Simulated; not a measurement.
Reaction (substitution at a C–Si bond): `C/N=C\[SiH3]` + CH₃NH₂ → `C/N=C/NC` + SiH₄

Gas-phase electronic energies from the program, PBE0-D4/def2-TZVP geometries. CCSD(T)/CBS adds triple-zeta CCSD(T) − MP2 to the extrapolated MP2 energy (def2 sets, frozen cores). This one scheme is used for every species. Double bonds are as drawn, so ΔE can hold a change between cis and trans. DFT in def2-TZVPP. Each species was taken in one conformer, which may not be the lowest.

Problem. Is it downhill or uphill in electronic energy at CCSD(T)/CBS, and by how much? (Estimate.)

Solution. The program gave: Downhill: ΔE = -7.0 kcal/mol.

Problem. What do these levels give: BLYP-D4, ωB97M-V, PBE0, HF/def2-TZVPP, HF/CBS(def2), CCSD/CBS(def2)? (An estimate is asked.)

Solution. Computed: BLYP-D4 -9.2, ωB97M-V -8.5, PBE0 -9.8, HF/def2-TZVPP -9.9, HF/CBS(def2) -9.8, CCSD/CBS(def2) -6.9 kcal/mol.

Largest T1 diagnostic among the species: 0.012.

Leaving LDA and LC-ωPBE aside and taking each functional with its dispersion term where it has one, the values, not all of them listed here, spread over 1.9 kcal/mol, from CAM-B3LYP-D4 to ωB97M-V. LDA lies −4.0 kcal/mol from PBE without D4. At CCSD(T), def2-SVP lies −5.5 kcal/mol from the extrapolated value and def2-TZVPP −0.7 kcal/mol.

Wall-clock times of runs on species here (5 to 13 atoms): BLYP-D4/def2-TZVPP single point (4 runs), 0.5 to 3 s each; PBE0-D4/def2-TZVP vibrational analysis (4 runs), 9 s to 3.6 min each. They ran on 2 to 4 threads of Arm Neoverse V1 or Intel Xeon Platinum 8375C (where recorded). Some hosts were shared, and the program was a development build.
